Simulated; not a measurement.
Correlation energies of `C[O][Sn]([NH2])([F])[F]` by basis set

Z-matrix (Å, degrees):
```
C
O 1 1.418
H 1 1.092 2 107.1
H 1 1.095 2 112.2 3 -119.0
H 1 1.095 2 111.6 3 118.6
Sn 2 1.925 1 121.0 3 172.2
F 6 1.903 2 110.8 1 68.2
N 6 1.984 2 112.2 1 -171.2
F 6 1.912 2 106.0 1 -43.3
H 8 1.012 6 113.3 2 71.4
H 8 1.013 6 112.2 2 -165.1
```

Charge 0, multiplicity 1. Correlated methods include outer-core shells of Sn, which these sets cover unevenly. Sn: def2 effective core potential. The geometry is a stationary point of PBE0-D4/def2-TZVP. It is one conformer, not always the lowest. Frozen core, restricted reference, the Gaussian-basis code of the program.

```tsv
basis	HF (Eh)	MP2 corr.	CCSD corr.	(T)	CCSD(T) total
def2-SVP	-582.07365	-0.98506	?	-0.02263	?
def2-TZVPP	?	?	-1.45671	-0.04948	?
def2-QZVPP	?	-1.75828	–	–	–
```

Q: Fill in the withheld values. (An estimate is asked.)

A: The calculation gave: def2-SVP CCSD corr.: -1.01665; def2-SVP CCSD(T) total: -583.11293; def2-TZVPP HF (Eh): -582.56362; def2-TZVPP MP2 corr.: -1.44835; def2-TZVPP CCSD(T) total: -584.06981; def2-QZVPP HF (Eh): -582.58587.

Wall times of runs on this molecule (11 atoms): PBE0-D4/def2-SVP single point, 3.6 s on 2 threads; PBE0-D4/def2-TZVP vibrational analysis, 98 s on one NVIDIA H100 GPU, with 2 threads. The processor wasn't recorded. Some GPUs were shared, and the program was a development build.
